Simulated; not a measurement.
```yaml
crystal:
  periodic: [false, false, false]
  atoms:
    - {symbol: C, position_ang: [-0.500523, 1.699353, -2.032480]}
    - {symbol: C, position_ang: [-0.525037, 1.143012, -0.967640]}
    - {symbol: C, position_ang: [-1.473786, 0.872737, -0.568643]}
    - {symbol: C, position_ang: [-1.228534, 0.460186, 0.232352]}
    - {symbol: O, position_ang: [-0.884207, 0.976071, 0.894792]}
    - {symbol: S, position_ang: [-0.779054, 0.494175, 1.922857]}
    - {symbol: O, position_ang: [-0.217141, 1.017139, 2.436278]}
    - {symbol: O, position_ang: [-0.078793, -0.358131, 1.656380]}
    - {symbol: C, position_ang: [0.850703, -0.112964, 1.177003]}
    - {symbol: C, position_ang: [1.302814, -0.869271, 1.011659]}
    - {symbol: C, position_ang: [0.850478, -1.400026, 0.110835]}
    - {symbol: C, position_ang: [1.144681, -2.274640, -0.230403]}
    - {symbol: H, position_ang: [-0.741428, 2.057106, -1.633710]}
    - {symbol: H, position_ang: [-1.041571, 1.355651, -2.178065]}
    - {symbol: H, position_ang: [0.103724, 1.526337, -2.019675]}
    - {symbol: H, position_ang: [-0.050734, 1.491743, -0.548020]}
    - {symbol: H, position_ang: [-0.222274, 0.451680, -1.087780]}
    - {symbol: H, position_ang: [-1.673980, 0.656684, -0.978361]}
    - {symbol: H, position_ang: [-1.785556, 1.702814, -0.442110]}
    - {symbol: H, position_ang: [-1.830656, 0.296108, 0.443613]}
    - {symbol: H, position_ang: [-0.949430, -0.223373, 0.094431]}
    - {symbol: H, position_ang: [0.824231, 0.408064, 0.711963]}
    - {symbol: H, position_ang: [1.048196, 0.150979, 1.977400]}
    - {symbol: H, position_ang: [1.109087, -1.545081, 1.564781]}
    - {symbol: H, position_ang: [1.749341, -0.731998, 0.750487]}
    - {symbol: H, position_ang: [0.113745, -1.331356, 0.272127]}
    - {symbol: H, position_ang: [0.857789, -0.857281, -0.413454]}
    - {symbol: H, position_ang: [1.319561, -2.832890, 0.251184]}
    - {symbol: H, position_ang: [0.857261, -2.178003, -0.740315]}
    - {symbol: H, position_ang: [1.774068, -1.830699, -0.340020]}
basis:
  gaussian: {orbitals: def2-mTZVP, point_charges: [{charge: 1.00, position_ang: [6.884, -0.828, 0.737]}]}
hamiltonian: {xc: {name: PBEsol}, dispersion: d4}
output: {forces: true}
```

```sh
$ dft run in.yaml --threads 11 --pin off --events-out ev --progress --plain --max-ram 174080MiB --backend cuda --devices 0, --max-vram 75GiB
```

It prints (some lines left out):

```
Functional definition: PBEsol
2946 factors; their error is unknown
mean field evaluation 1: about -25028.6292 eV, gradient 2.9e2 eV
mean field evaluation 2: about -24383.7922 eV, gradient 5.9e2 eV
mean field evaluation 4: about -25159.7372 eV, gradient 6.9e1 eV
mean field evaluation 8: about -25166.8750 eV, gradient 3.1e-1 eV
mean field evaluation 16: about -25166.8504 eV, gradient 6.9e-3 eV
mean field -25166.85042344 eV, -924.8646943576 hartree, gradient 2.1e-5 eV, S^2 0.000000; 0 other end points of the search recorded, 0 dependent functions left out
reference -25166.85047180 eV, -924.8646961348 hartree; 53, 53 occupied and 247, 247 virtual orbitals, 2946 factors
Total energy: -25167.28128361 eV, -924.8805281768 hartree
Atom 0 at    -0.500523     1.699353    -2.032480 Å, force    14.233181     0.733818   -58.046670 eV/Å
Atom 1 at    -0.525037     1.143012    -0.967640 Å, force     6.274796     5.618452   -20.014021 eV/Å
Atom 2 at    -1.473786     0.872737    -0.568643 Å, force    10.412285    88.545647    56.806726 eV/Å
Atom 3 at    -1.228534     0.460186     0.232352 Å, force    10.607676   -48.680150    -6.027077 eV/Å
Atom 4 at    -0.884207     0.976071     0.894792 Å, force    29.354606    82.784146     9.994196 eV/Å
Atom 5 at    -0.779054     0.494175     1.922857 Å, force  -169.463234  -100.760001   -38.377532 eV/Å
Atom 6 at    -0.217141     1.017139     2.436278 Å, force   133.718817   139.096567   137.693897 eV/Å
Atom 7 at    -0.078793    -0.358131     1.656380 Å, force     1.856967   -68.694698    -4.626524 eV/Å
Atom 8 at     0.850703    -0.112964     1.177003 Å, force   -22.970347    56.790870    34.244147 eV/Å
Atom 9 at     1.302814    -0.869271     1.011659 Å, force   -33.979736  -100.474234    47.760815 eV/Å
Atom 10 at     0.850478    -1.400026     0.110835 Å, force   -11.431258    23.828960    18.521530 eV/Å
Atom 11 at     1.144681    -2.274640    -0.230403 Å, force    39.339781   -58.629992    33.614389 eV/Å
Atom 12 at    -0.741428     2.057106    -1.633710 Å, force   -35.606724    63.919819    55.103909 eV/Å
Atom 13 at    -1.041571     1.355651    -2.178065 Å, force   -46.777831   -30.417029   -20.356994 eV/Å
Atom 14 at     0.103724     1.526337    -2.019675 Å, force    68.449844   -16.369053    -5.056891 eV/Å
Atom 15 at    -0.050734     1.491743    -0.548020 Å, force    25.949327    19.133690    23.691584 eV/Å
Atom 16 at    -0.222274     0.451680    -1.087780 Å, force    14.155470   -27.138525    -5.371483 eV/Å
Atom 17 at    -1.673980     0.656684    -0.978361 Å, force   -64.996601   -67.296556  -123.272534 eV/Å
Atom 18 at    -1.785556     1.702814    -0.442110 Å, force    -7.601180    10.360899     1.439306 eV/Å
Atom 19 at    -1.830656     0.296108     0.443613 Å, force   -54.546759   -19.546889    19.424754 eV/Å
Atom 20 at    -0.949430    -0.223373     0.094431 Å, force    12.445549   -30.282978    -5.599326 eV/Å
Atom 21 at     0.824231     0.408064     0.711963 Å, force    -0.753126    34.917362   -30.289838 eV/Å
Atom 22 at     1.048196     0.150979     1.977400 Å, force    10.614425     9.128991    12.219172 eV/Å
Atom 23 at     1.109087    -1.545081     1.564781 Å, force     1.646979    -8.586998     9.156189 eV/Å
Atom 24 at     1.749341    -0.731998     0.750487 Å, force   110.235669    29.146998   -57.931345 eV/Å
Atom 25 at     0.113745    -1.331356     0.272127 Å, force   -31.856888     0.870408     5.837583 eV/Å
Atom 26 at     0.857789    -0.857281    -0.413454 Å, force     0.119952    23.546158   -23.539205 eV/Å
Atom 27 at     1.319561    -2.832890     0.251184 Å, force     5.590579   -24.508498    18.525851 eV/Å
Atom 28 at     0.857261    -2.178003    -0.740315 Å, force   -42.491421     5.131758   -78.677713 eV/Å
Atom 29 at     1.774068    -1.830699    -0.340020 Å, force    27.462254     7.845839    -6.858826 eV/Å
Dipole moment:     0.049409    -0.191624    -0.354388 e Å
```

Task: Something in this input is off. What?

Result: The geometry is squeezed to about two thirds of its size. Self-consistency was reached. The result belongs to that input, not to the molecule as meant.
